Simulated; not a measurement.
`C[SiH2][Se]C` + `C[SeH]` → `C[Se][SiH2][Se]C` + CH₄  (ligand exchange at the Si–C bond)

Computed with an electronic-structure code on PBE0-D4/def2-TZVP structures; ΔE is electronic, products minus reactants. CCSD(T)/CBS adds triple-zeta CCSD(T) − MP2 to the extrapolated MP2 energy (def2 sets, frozen cores). This one scheme is used for every species. Functionals use def2-TZVPP. For Se outer-core shells are correlated without core-valence functions, which leaves a few kJ/mol of doubt a bond. Scalar relativity is left out up to krypton. One conformer a species, not always the lowest.

`C[SiH2][Se]C`:

Z-matrix (Å, degrees):
```
C
Si 1 1.868
H 1 1.092 2 111.0
H 1 1.093 2 110.3 3 119.6
H 1 1.092 2 110.6 3 -120.2
Se 2 2.273 1 113.0 3 60.7
H 2 1.490 1 109.4 3 -61.0
H 2 1.486 1 111.1 3 178.2
C 6 1.958 2 97.0 1 -65.2
H 9 1.088 6 110.6 2 66.2
H 9 1.089 6 106.5 2 -175.0
H 9 1.088 6 110.2 2 -56.4
```

`C[SeH]`:

```xyz
6

C     0.239   -0.408   -0.272
Se    0.116    1.393    0.461
H     0.206   -1.149    0.524
H     1.205   -0.462   -0.773
H    -0.553   -0.581   -0.997
H    -1.213    1.208    1.057
```

`C[Se][SiH2][Se]C`:

Cartesian coordinates in Å:
```
C 0.619 2.387 0.895
Se 1.304 1.027 -0.338
Si 0.602 -0.802 0.815
Se 0.279 -2.520 -0.616
C -1.125 -1.685 -1.694
H 1.218 2.413 1.802
H 0.700 3.340 0.375
H -0.424 2.186 1.130
H 1.593 -1.300 1.803
H -0.645 -0.402 1.525
H -1.281 -2.335 -2.553
H -2.044 -1.609 -1.116
H -0.797 -0.702 -2.027
```

CH₄:

Z-matrix (Å, degrees):
```
C
H 1 1.090
H 1 1.090 2 109.5
H 1 1.090 2 109.5 3 -120.0
H 1 1.090 2 109.5 3 120.0
```

```csv
level,ΔE (eV)
ωB97X-V,-0.69
ωB97M-V,-0.70
MP2/def2-TZVPP,-0.78
SCS-MP2/def2-QZVPP,-0.75
```

Q: What does CCSD(T)/CBS give? (Best estimate.)

A: Computed: -0.76 eV. The listed levels differ from it by 0.07, 0.06, -0.02, 0.01 eV.

Largest T1 diagnostic among the species: 0.009.

In def2-TZVPP, CCSD(T) changes the Hartree–Fock value by −0.07 eV (the triples alone add −0.03 eV) and MP2 changes it by −0.14 eV. The D4 term adds −0.08 eV with B3LYP and −0.05 eV with PBE0; it sums over pairs of atoms, weighted by their polarisabilities, and B3LYP, whose exchange is more repulsive, gets the larger term.

B3LYP here is the variant with VWN-RPA as its local correlation; programs differ in this.

CCSD(T)/CBS has its own doubt, a few kJ/mol and more with outer-core shells, so smaller differences from it don't rank the levels.

Wall-clock times of runs on species here (5 to 13 atoms): PBE0-D4/def2-TZVPP single point (4 runs), 0.25 to 3.9 s each on 2 to 4 threads, plus one NVIDIA H100 GPU for one of the runs; B97M-V/def2-TZVPP single point (3 runs), 1 to 6.5 s each on 2 to 4 threads; MP2/def2-QZVPP single point (3 runs), 9 to 21 s each on 2 to 4 threads, plus one NVIDIA H100 GPU for one of the runs; PBE0-D4/def2-TZVP vibrational analysis (3 runs), 1.7 s to 2.3 min each on 2 to 4 threads. The processor was AMD EPYC 7R13 (where recorded). Some hosts and some GPUs were shared, so the times are rough. The program was a development build.
